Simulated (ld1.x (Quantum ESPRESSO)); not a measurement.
## plutonium (Pu), TM: configuration errors across variants

- Element: Pu
- Generator: ld1.x (Quantum ESPRESSO) 7.5
- Type: norm-conserving Troullier–Martins (Kleinman–Bylander form)
- Functional: PBEsol
- Relativity: scalar-relativistic
- Frozen core: [Rn]
- Valence charge: 8
- Reference configuration: 5f6 6d0 7s2 7p0
- Partial waves: 7s (bound): rc 3.75 bohr; 7p (bound, empty): rc 3.85 bohr; 5f (bound): rc 1.25 bohr; 6d (bound, empty): rc 3.55 bohr
- Local potential: the d channel
- Core correction: a·sin(br)/r model core inside 0.65 bohr

All-electron excitation energies from the reference (eV): (1) 5f6 6d0 7s1 7p0 6.355; (2) 5f6 6d0 7s0 7p0 18.004; (3) 5f5 6d0 7s0 7p0 39.692; (4) 5f6 6d0.5 7s1.5 7p0 1.279; (5) 5f6 6d0 7s0 7p1 10.281; (6) 5f6 6d0 7s1.5 7p0 2.546.

Tests that are not counted but printed errors over 1 eV. “base”: 5f5 6d1 7s1 7p0 (solver errors, printed error -383 eV). “wave 5f (bound): rc 1.25 bohr becomes 5f (bound): rc 1.32 bohr”: 5f5 6d1 7s1 7p0 (solver errors, printed error -383 eV). “wave 7p (bound): rc 3.85 bohr becomes 7p (bound): rc 5.90 bohr”: 5f5 6d1 7s1 7p0 (solver errors, printed error -383 eV). “wave 6d (bound): rc 3.55 bohr becomes 6d (bound): rc 3.22 bohr”: 5f5 6d1 7s1 7p0 (solver errors, printed error -292 eV).

3 further variants failed, have other tests or another functional or relativity, and are left out.

A true bound ghost makes a file unfit for plane-wave use even where its test errors are small: the radial tests pick states by their node count and pass the ghost by. Where a test does run into it, the solver fails or the error is huge.

Errors AE − PS in meV (a dash: test not solved or not reliable):

| change | (1) | (2) | (3) | (4) | (5) | (6) | bound ghosts |
| --- | --- | --- | --- | --- | --- | --- | --- |
| base | -23 | -108 | -921 | -3.0 | +162 | -6.1 | s |
| wave 5f (bound): rc 1.25 bohr becomes 5f (bound): rc 1.32 bohr | -23 | -108 | -921 | -3.0 | +162 | -6.1 | s |
| wave 7p (bound): rc 3.85 bohr becomes 7p (bound): rc 5.90 bohr | -23 | -108 | -921 | -3.0 | +174 | -6.1 | s |
| wave 6d (bound): rc 3.55 bohr becomes 6d (bound): rc 3.22 bohr | -22 | -108 | -922 | -3.0 | +185 | -6.0 | s |

**Question.** Give the same row for: all radii but the core radius scaled by about 1.40 (s 5.26, p 5.40, d 4.98, f 1.76 bohr).

**Answer.** +21, -254, -1489, +4.9, -146, +2.4; bound ghosts: none. Not counted: 5f5 6d1 7s1 7p0 (solver errors, printed error -321 eV).

Time and hardware: 5 timed runs behind this took 2.8 to 3.1 s of wall time each (median 2.9 s), on one thread (processor not recorded).
